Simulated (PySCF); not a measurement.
**Dipole response of At (astatine, neutral)**

[Xe] 4f14 5d10 6s2 6p5, 2P determinant. Computed with PySCF 2.14 in aug-cc-pwCVTZ-PP with ECP60MDF (8s7p6d4f1g, 96 functions), with scalar relativity through the core potential. Coupled (time-dependent) response in atomic units; α is the mean over directions.

```tsv
method	mean α (bohr³)	α xx, yy, zz	C₆ (like pair)	S(−4)
LC-wPBE	38.31	34.56, 40.18, 40.18	471.9	280.8
```

S(−4) is the Cauchy moment in α(ω) = α(0) + S(−4) ω² + …

Reference α: 42 ± 4 bohr³ (recommended; Schwerdtfeger and Nagle, table of static dipole polarizabilities (2023 update)). Published C₆: 351.0 (Gould and Bucko (2016)).

Spin-orbit coupling is absent.

α(iu) at LC-wPBE:

```csv
u (hartree),α(iu) (bohr³)
0,38.31
0.0500,37.62
0.100,35.75
0.200,30.16
0.300,24.41
0.500,15.98
0.750,10.22
1.00,7.167
1.50,4.239
2.00,2.894
3.00,1.650
5.00,0.7565
```

A single London oscillator, α(iu) = α/(1 + u²/ω²), gives C₆ = (3/4) ω α². Matching the computed C₆ needs ω = 4 × 471.9 / (3 × 38.31²) = 0.429 hartree.

The components differ because the open shell of this determinant is not spherical; for a pure term their mean is the scalar polarisability.

Energies and moments cover only the electrons outside the core potential. Spin-orbit coupling, absent here, splits the open shell strongly.
